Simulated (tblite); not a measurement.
C6H13, charge +1, singlet, at a GFN2-xTB geometry (a state made from the parent by changing its charge); GFN1-xTB with ALPB(water) (tblite).

The tblite input:
```
$ tblite run mol.xyz --method gfn1 --charge 1 --spin 0 --alpb water --json tblite.json --no-restart

# file mol.xyz
19

C     -2.68553839     0.32747214     0.07489100
C     -1.40792700     0.38506938    -0.62675401
C     -0.44259839    -0.67273470    -0.60971474
C      0.20168605     0.23508956     0.50384375
C      1.67857842     0.52058965     0.20664098
C      2.51676723    -0.74611260     0.31022722
H     -2.70840184    -0.41807609     0.86674351
H     -3.41894016     0.02097921    -0.68203468
H     -3.02297345     1.29426897     0.44477559
H     -1.25055698     1.21106013    -1.31321881
H      0.20187877    -0.77017089    -1.47590578
H     -0.76864188    -1.63542649    -0.23299254
H      0.05103654    -0.26451498     1.46145091
H     -0.29043690     1.22369428     0.60711620
H      1.78764034     0.96450619    -0.78363911
H      2.03403421     1.24982363     0.93690453
H      2.23465583    -1.48416489    -0.43531127
H      2.42270983    -1.19313211     1.29631335
H      3.56218835    -0.49508757     0.15499300
```

What the program printed (banner, timings and long lists left out):

```
xTB calculator
 | screened Coulomb repulsion
 | Coulomb electrostatics
 |  * isotropic Klopman-Ohno-Mataga-Nishimoto electrostatics
 |  * onsite third-order electrostatics
 | DFT-D3(BJ) dispersion correction
 | Interactions (3)
 | [1] alpb/gbsa reaction field model
 | [2] cds contribution to solvation
 | [3] empirical free energy shift and standard state/solvent correction

halogen bonding energy    0.0000000000000E+00 Eh
repulsion energy          2.9499643706258E-01 Eh
dispersion energy        -6.8458804229978E-03 Eh
interaction energy        1.9502310306966E-03 Eh
number of electrons       3.6000000000000E+01 e
integral cutoff           1.9731147476801E+01 bohr

------------------------------------------------------------
  cycle        total energy    energy error   density error
------------------------------------------------------------
      1     -19.24968186266  -1.9539783E+01   5.4963186E-01
      2     -19.26637703931  -1.6695177E-02   3.2364877E-01
      3     -19.26575913837   6.1790095E-04   3.2476617E-02
      4     -19.26698498060  -1.2258422E-03   3.1422111E-03
      5     -19.26700208149  -1.7100886E-05   7.2324560E-04
      6     -19.26700268329  -6.0180431E-07   2.5311253E-04
      7     -19.26700270775  -2.4459766E-08   4.4023891E-05
      8     -19.26700270955  -1.8009878E-09   8.8304591E-06
------------------------------------------------------------

electronic energy        -1.9557103497220E+01 Eh
total energy             -1.9267002709550E+01 Eh

Post processing:
 | Mayer-Wiberg bond orders

[Info] JSON dump of results written to 'tblite.json'
```
